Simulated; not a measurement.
The numbers below are computed, except where a source is named.
The einsteinium ion Es80+, 19 electrons, occupied as [Ar] 3d1.

Level of theory: Dirac Kohn-Sham, PBE, spin-unpolarised, spherical densities, finite nucleus; open shells fill j = l - 1/2 first; Fermi nuclear charge, rms radius 5.85 fm (estimated from 0.836 A^(1/3) + 0.57 fm) (a radial shooting solver on a logarithmic mesh with Libxc functionals).

Energy parts (hartree):
| part | energy |
|---|---|
| total | -25886.4562 |
| kinetic | 34944.2719 |
| electron-nucleus | -62931.5786 |
| Hartree | 2381.3978 |
| exchange-correlation | -280.5473 |

Orbitals (lengths in bohr, moments of r in powers of bohr; <r^-3> diverges for s and p1/2; r(90%) holds 90 % of the orbital's charge):
orbital  occ.  eigenvalue (hartree)  <r^-3>  r(90%)  small-component weight
1s1/2       2             -5358.607       -  0.0228                1.51e-01
2s1/2       2             -1237.271       -  0.0795                3.67e-02
2p1/2       2             -1208.588       -  0.0683                3.68e-02
2p3/2       4             -1001.886   47110  0.0827                3.03e-02
3s1/2       2             -482.1140       -   0.184                1.41e-02
3p1/2       2             -470.9121       -   0.176                1.40e-02
3p3/2       4             -415.9553   13900   0.198                1.22e-02
3d3/2       1             -401.4165    2547   0.174                1.19e-02
3d5/2       0             -390.0887    1876   0.179                1.15e-02

The highest occupied level is 3d3/2 at -10923.1 eV. The electron density at the nucleus is 1.111e+07 e/bohr^3. Summed over all electrons, <r^2> = 0.1882 bohr^2, which gives a Langevin (diamagnetic) susceptibility term of -0.149 x 10^-6 cm^3/mol.

Run time: the run behind this needed 0.07 s of wall time on one thread (processor not recorded).
